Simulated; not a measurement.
All-electron atom: C in [He] 2s2 2p2 (the NIST ground configuration). Calculated with a radial shooting solver on a logarithmic mesh with Libxc functionals: non-relativistic Kohn-Sham, r2SCAN, spin-unpolarised, spherical densities, point nucleus; meta-GGA in the generalised Kohn-Sham scheme.

Radial electron density D(r) = 4 pi r^2 rho(r):

| r (bohr) | D(r) (e/bohr) |
|---|---|
| 0.02697 | 0.8471 |
| 0.03017 | 1.020 |
| 0.03347 | 1.207 |
| 0.03714 | 1.423 |
| 0.04155 | 1.689 |
| 0.0461 | 1.969 |
| 0.05115 | 2.283 |
| 0.05676 | 2.630 |
| 0.06348 | 3.037 |
| 0.07044 | 3.443 |
| 0.07816 | 3.869 |
| 0.08743 | 4.338 |
| 0.09701 | 4.770 |
| 0.1076 | 5.182 |
| 0.1204 | 5.582 |
| 0.1336 | 5.889 |
| 0.1482 | 6.113 |
| 0.1645 | 6.232 |
| 0.184 | 6.224 |
| 0.2041 | 6.076 |
| 0.2265 | 5.793 |
| 0.2534 | 5.346 |
| 0.2811 | 4.821 |
| 0.3119 | 4.224 |
| 0.3489 | 3.549 |
| 0.3871 | 2.942 |
| 0.4296 | 2.403 |
| 0.4767 | 1.971 |
| 0.5331 | 1.660 |
| 0.5916 | 1.522 |
| 0.6564 | 1.521 |
| 0.7342 | 1.640 |
| 0.8147 | 1.822 |
| 0.904 | 2.025 |
| 1.011 | 2.215 |
| 1.122 | 2.325 |
| 1.245 | 2.348 |
| 1.381 | 2.272 |
| 1.545 | 2.089 |
| 1.714 | 1.844 |
| 1.902 | 1.555 |
| 2.128 | 1.228 |
| 2.361 | 0.9389 |
| 2.62 | 0.6832 |
| 2.93 | 0.4582 |
| 3.251 | 0.2993 |
| 3.608 | 0.1852 |
| 4.003 | 0.1084 |
| 4.477 | 0.05722 |
| 4.968 | 0.02974 |
| 5.513 | 0.01450 |
| 6.166 | 0.006186 |
| 6.842 | 0.002583 |

D(r) has 2 maxima, at r = 0.173, 1.22 bohr, and minima at 0.626 bohr, inside which lie 2.13 electrons.

Run time: the run behind this needed 0.05 s (wall time) on one thread of Arm Neoverse N1. The host was shared, so the time is rough.
